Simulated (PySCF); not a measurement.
## Static response to an electric field

Compound: C₇H₅N.
Structure used (GFN2-xTB), in Å, numbered top down from 1:
```xyz
13
C7H5N angstrom
C     -2.2922   -0.1490    2.2616
C     -1.7793   -0.5897    1.2666
C     -1.1971   -1.1197    0.1042
C     -0.1123   -0.6018   -0.5037
C      0.5785    0.5609   -0.0301
C      1.6632    1.0858   -0.6319
C      2.2330    0.5450   -1.7945
N      2.7095    0.1136   -2.7464
H     -2.7421    0.2338    3.1288
H     -1.6816   -2.0007   -0.2973
H      0.2730   -1.0728   -1.3981
H      0.1880    1.0290    0.8640
H      2.1549    1.9660   -0.2408
```

Level: PBE0/def2-SVPD (PySCF), static field, nuclei fixed, core orbitals frozen in the response. The polarisability tensor in these axes (au):

```
x   121.31  18.87 -55.24
y    18.87  70.16   0.47
z   -55.24   0.47 109.24
```

Task: What are the eigenvalues, a third of the trace, and Δα (Δα² = ½Σ(αi − αj)² over the three pairs)?

Result: Principal values 50.46, 77.54 and 172.72 au; mean 100.24 au = 14.85 Å³ = 16.53 × 10⁻⁴⁰ C²·m²/J; Δα = 111.22 au (111 % of the mean).

Task: What is the dipole moment, and where does it point?

Result: (-2.34, 0.83, 3.32) D, 4.14 D in size, pointing from the negative to the positive side. Measured along this direction, the outermost atoms are N8 at the negative end and H9 at the positive end.

Task: Rayleigh depolarisation ratio (linearly polarised light, static tensor)?

Result: ρ = 3Δα²/(45ᾱ² + 4Δα²) = 37108.5/(452151 + 49478.0) = 0.074.

Task: Find the Langevin capture rate constant for NO+ (29.998 u) meeting this molecule (103.042 u), k = 2.342 × 10⁻⁹ cm³/s × √(α in Å³ / reduced mass in u).

Result: The reduced mass is 23.23 u, so k = 1.87 × 10⁻⁹ cm³/s. The formula leaves out the permanent dipole, which adds to the capture rate.

Task: Give the eigenvalues of the traceless quadrupole moment Θ = ½Σq(3rr − r²1), origin at the centre of nuclear charge.

Result: -12.43, -0.75, 13.18 D·Å. The values depend on the origin, since the dipole doesn't vanish. The electronic extent ⟨r²⟩ about the same centre is 1288 bohr², a root-mean-square distance of 2.58 Å for the 54 electrons.

Task: What would n − 1 = 2πNα be for an ideal gas of these molecules at 350 K and 1 atm, electronic part alone?

Result: N = p/kT = 2.0968 × 10¹⁹ cm⁻³, so n − 1 = 2π × N × 14.85 × 10⁻²⁴ cm³ = 1957 × 10⁻⁶ at long wavelengths, for an ideal gas.

Task: Give the principal axes and the span of the nuclei along them.

Result: Largest value along (0.75, 0.13, -0.65), where the nuclei span 7.88 Å; middle along (0.30, 0.80, 0.51), 4.37 Å; least along (0.59, -0.58, 0.56), 0.00 Å. The response follows the extents in order.

Geometry: GFN2-xTB, one conformer, isolated molecule.

The run behind these numbers computed excited states as well. On an Arm Neoverse V1 with one thread (shared host), this took 24 s of wall time and 0.90 GiB of memory at its peak.
